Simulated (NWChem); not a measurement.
System: Al2N2H8; SMILES of its parts [NH2][AlH2].[NH2][AlH2]

NWChem input:

```
start job
memory heap 200 mb stack 900 mb global 1100 mb
geometry units angstroms noautosym
  Al     1.398744    -0.054095    -0.086023
  Al    -1.401179     0.052022    -0.028306
  N      0.053152     1.373912     0.062821
  H      0.069568     2.165456    -0.580344
  H      0.088666     1.784891     1.000674
  H      2.243381    -0.060398     1.214729
  H      2.015350    -0.104411    -1.501288
  N     -0.049369    -1.370692     0.114773
  H     -0.092538    -2.185010    -0.498003
  H     -0.044611    -1.747387     1.067564
  H     -2.189684     0.106110     1.306138
  H     -2.077512     0.051494    -1.416932
end
basis spherical
  Al library 6-31g*
  N library 6-31g*
  H library 6-31g*
end
dft
  xc xpbe96 cpbe96
  iterations 150
end
driver
  maxiter 150
end
task dft optimize
```

Parts of the log:

```
             Northwest Computational Chemistry Package (NWChem) 7.3.0
             --------------------------------------------------------

                             Geometry "geometry" -> ""
                             -------------------------

 Output coordinates in angstroms (scale by  1.889725989 to convert to a.u.)

  No.       Tag          Charge          X              Y              Z
 ---- ---------------- ---------- -------------- -------------- --------------
    1 Al                  13.0000     1.39858888    -0.05422700    -0.09330256
    2 Al                  13.0000    -1.40133413     0.05189000    -0.03558556
    3 N                    7.0000     0.05299687     1.37378000     0.05554144
    4 H                    1.0000     0.06941288     2.16532400    -0.58762356
    5 H                    1.0000     0.08851088     1.78475900     0.99339444
    6 H                    1.0000     2.24322588    -0.06053000     1.20744944
    7 H                    1.0000     2.01519488    -0.10454300    -1.50856756
    8 N                    7.0000    -0.04952413    -1.37082400     0.10749344
    9 H                    1.0000    -0.09269313    -2.18514200    -0.50528256
   10 H                    1.0000    -0.04476613    -1.74751900     1.06028444
   11 H                    1.0000    -2.18983913     0.10597800     1.29885844
   12 H                    1.0000    -2.07766713     0.05136200    -1.42421156

 Effective nuclear repulsion energy (a.u.)     219.3979705395

                                Z-matrix (autoz)
                                --------

 Units are Angstrom for bonds and degrees for angles

      Type          Name      I     J     K     L     M      Value
      ----------- --------  ----- ----- ----- ----- ----- ----------
    1 Stretch                  1     2                       2.80253
    2 Stretch                  1     3                       1.96773
    3 Stretch                  1     6                       1.55094
    4 Stretch                  1     7                       1.54457
    5 Stretch                  1     8                       1.96743
    6 Stretch                  2     3                       1.96743
    7 Stretch                  2     8                       1.96773
    8 Stretch                  2    11                       1.55094
    9 Stretch                  2    12                       1.54457
   10 Stretch                  3     4                       1.02004
   11 Stretch                  3     5                       1.02456
   12 Stretch                  8     9                       1.02004
   13 Stretch                  8    10                       1.02456
   14 Bend                     1     2     3                44.59216
   15 Bend                     1     2     8                44.58342
   16 Bend                     1     2    11               121.80118
   17 Bend                     1     2    12               114.76778
   18 Bend                     1     3     2                90.82444
   19 Bend                     1     3     4               120.29481
   20 Bend                     1     3     5               109.67221
   21 Bend                     1     8     2                90.82442
   22 Bend                     1     8     9               120.26990
   23 Bend                     1     8    10               109.72655
   24 Bend                     2     1     3                44.58340
   25 Bend                     2     1     6               121.80116
   26 Bend                     2     1     7               114.76773
   27 Bend                     2     1     8                44.59216
   28 Bend                     2     3     4               120.26987
   29 Bend                     2     3     5               109.72655
   30 Bend                     2     8     9               120.29482
   31 Bend                     2     8    10               109.67216
   32 Bend                     3     1     6               108.17499
   33 Bend                     3     1     7               111.46544
   34 Bend                     3     1     8                88.54433
   35 Bend                     3     2     8                88.54434
   36 Bend                     3     2    11               108.21184
   37 Bend                     3     2    12               111.44151
   38 Bend                     4     3     5               105.38706
   39 Bend                     6     1     7               123.43111
   40 Bend                     6     1     8               108.21185
   41 Bend                     7     1     8               111.44145
   42 Bend                     8     2    11               108.17502
   43 Bend                     8     2    12               111.46545
   44 Bend                     9     8    10               105.38708
   45 Bend                    11     2    12               123.43103
   46 Torsion                  1     2     3     4         126.33761
   47 Torsion                  1     2     3     5        -111.27368
   48 Torsion                  1     2     8     9        -126.31783
   49 Torsion                  1     2     8    10         111.32357
   50 Torsion                  1     3     2     8           8.48955
   51 Torsion                  1     3     2    11         117.15942
   52 Torsion                  1     3     2    12        -104.04848
   53 Torsion                  1     8     2     3          -8.49087
   54 Torsion                  1     8     2    11        -117.19652
   55 Torsion                  1     8     2    12         104.02447
   56 Torsion                  2     1     3     4        -126.31781
   57 Torsion                  2     1     3     5         111.32358
   58 Torsion                  2     1     8     9         126.33762
   59 Torsion                  2     1     8    10        -111.27362
   60 Torsion                  2     3     1     6        -117.19652
   61 Torsion                  2     3     1     7         104.02440
   62 Torsion                  2     3     1     8          -8.49087
   63 Torsion                  2     8     1     3           8.48954
   64 Torsion                  2     8     1     6         117.15939
   65 Torsion                  2     8     1     7        -104.04846
   66 Torsion                  3     1     2     8        -167.86325
   67 Torsion                  3     1     2    11         -83.96430
   68 Torsion                  3     1     2    12          96.05235
   69 Torsion                  3     1     8     9         134.82717
   70 Torsion                  3     1     8    10        -102.78408
   71 Torsion                  3     2     1     6          83.89892
   72 Torsion                  3     2     1     7         -96.08443
   73 Torsion                  3     2     1     8         167.86325
   74 Torsion                  3     2     8     9        -134.80870
   75 Torsion                  3     2     8    10         102.83270
   76 Torsion                  4     3     1     6         116.48567
   77 Torsion                  4     3     1     7         -22.29341
   78 Torsion                  4     3     1     8        -134.80868
   79 Torsion                  4     3     2     8         134.82716
   80 Torsion                  4     3     2    11        -116.50297
   81 Torsion                  4     3     2    12          22.28913
   82 Torsion                  5     3     1     6          -5.87294
   83 Torsion                  5     3     1     7        -144.65202
   84 Torsion                  5     3     1     8         102.83271
   85 Torsion                  5     3     2     8        -102.78413
   86 Torsion                  5     3     2    11           5.88574
   87 Torsion                  5     3     2    12         144.67784
   88 Torsion                  6     1     2     8         -83.96433
   89 Torsion                  6     1     2    11          -0.06539
   90 Torsion                  6     1     2    12         179.95127
   91 Torsion                  6     1     8     9        -116.50299
   92 Torsion                  6     1     8    10           5.88577
   93 Torsion                  7     1     2     8          96.05232
   94 Torsion                  7     1     2    11         179.95127
   95 Torsion                  7     1     2    12          -0.03208
   96 Torsion                  7     1     8     9          22.28917
   97 Torsion                  7     1     8    10         144.67792
   98 Torsion                  8     1     2    11          83.89895
   99 Torsion                  8     1     2    12         -96.08440
  100 Torsion                  9     8     2    11         116.48565
  101 Torsion                  9     8     2    12         -22.29336
  102 Torsion                 10     8     2    11          -5.87295
  103 Torsion                 10     8     2    12        -144.65196

  pbe96 is a nonlocal functional; adding pw91lda local functional.

                           NWChem Geometry Optimization
                           ----------------------------

 maximum gradient threshold         (gmax) =   0.000450
 rms gradient threshold             (grms) =   0.000300
 maximum cartesian step threshold   (xmax) =   0.001800
 rms cartesian step threshold       (xrms) =   0.001200
 fixed trust radius                (trust) =   0.300000
 source of zmatrix                         =   autoz

          -------------------
          Energy Minimization
          -------------------

[...]

      ----------------------
      Optimization converged
      ----------------------

  Step       Energy      Delta E   Gmax     Grms     Xrms     Xmax
  ---- ---------------- -------- -------- -------- -------- --------
@   13    -598.82444289 -4.4D-07  0.00004  0.00001  0.00059  0.00156
                                     ok       ok       ok       ok

                                Z-matrix (autoz)
                                --------

 Units are Angstrom for bonds and degrees for angles

[...]
```

Level: PBE/6-31G* (spherical d).
